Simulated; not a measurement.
All-electron atom: the gold ion Au+ in [Xe] 4f14 5d10 (the NIST ground configuration). All-electron calculation, scalar-relativistic Kohn-Sham, RPBE, spin-polarised, spherical densities, point nucleus. Program: a radial shooting solver on a logarithmic mesh with Libxc functionals.

Unscreened Slater integrals over Kohn-Sham orbitals (eV). They are taken over the spin-up orbitals. Empty in this configuration: 6s.

integral     value
F0(5d,5d)   15.734
F2(5d,5d)   8.0041
F4(5d,5d)   5.2481
F0(5d,5p)   18.317
F2(5d,5p)   8.8384
G1(5d,5p)   10.517
G3(5d,5p)   6.4807
F0(5d,4f)   20.700
F2(5d,4f)   4.5957
F4(5d,4f)   2.1028
G1(5d,4f)   1.4456
G3(5d,4f)   1.3694
G5(5d,4f)   1.0978
F0(5d,5s)   19.045
G2(5d,5s)   6.7537
F0(5d,6s)   10.935
G2(5d,6s)   2.7039
F0(5p,5p)   22.800
F2(5p,5p)   12.271
F0(5p,4f)   28.157
F2(5p,4f)   8.6852
G2(5p,4f)   3.2663
G4(5p,4f)   2.7703
F0(5p,5s)   24.346
G1(5p,5s)   16.191
F0(5p,6s)   11.567
G1(5p,6s)  0.79503
F0(4f,4f)   49.920
F2(4f,4f)   24.805
F4(4f,4f)   15.799
F6(4f,4f)   11.436
F0(4f,5s)   31.689
G3(4f,5s)   4.3064
F0(4f,6s)   12.177
G3(4f,6s)  0.29641
F0(5s,5s)   26.354
F0(5s,6s)   11.723
G0(5s,6s)  0.43067
F0(6s,6s)   9.2212

The run behind this took 0.44 s (wall time) on one thread of Arm Neoverse N1. The host was shared with other jobs, which can slow a run.
